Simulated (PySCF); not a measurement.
Te(CF3)2, C2F6Te.
SMILES: `FC(F)(F)[Te]C(F)(F)F`

The closed-shell ground state was solved at several levels (PySCF, density fitting, gas phase). Isolated species at its PBE0-D3(BJ)/def2-SVP geometry, gas phase. Atoms past krypton carry effective core potentials; spin–orbit coupling is left out.

```
                         level  basis functions  HOMO (eV)  LUMO (eV)  gap (eV)  dipole (D)
           CAM-B3LYP/def2-SVPD              213      -8.67      -1.29      7.38        1.89
KT2/pcSseg-1 (def2-TZVP on Te)              186      -6.17      -3.01      3.16        1.47
```

(1) Estimate the row for PBE0/pcSseg-1 (def2-TZVP on Te), a basis of 186 functions; the other rows only guide the guess.

(2) Over all these levels, which gives the widest orbital gap and which the narrowest?

(3) How far do the dipole and the HOMO energy spread over the levels?

Answers

(1) HOMO -7.31 eV, LUMO -2.16 eV, gap 5.15 eV, dipole 1.72 D.

(2) CAM-B3LYP/def2-SVPD (range-separated hybrid) has the widest, 7.38 eV, and KT2/pcSseg-1 (def2-TZVP on Te) (GGA) the narrowest, 3.16 eV. Functional and basis both differ between the two, so the spread mixes both effects.

(3) The dipole runs from 1.47 to 1.89 D (mean 1.69 D) and the HOMO from -8.67 to -6.17 eV.

Wall-clock times with 9 atoms in the input: PBE0/pcSseg-1 Te:def2-TZVP NMR shielding, 52 s; KT2/pcSseg-1 Te:def2-TZVP NMR shielding, 53 s; TDDFT CAM-B3LYP/def2-SVPD, 3.7 min. They ran on one thread of Arm Neoverse N1. This isn't a like-for-like benchmark. The hosts were shared with other jobs.
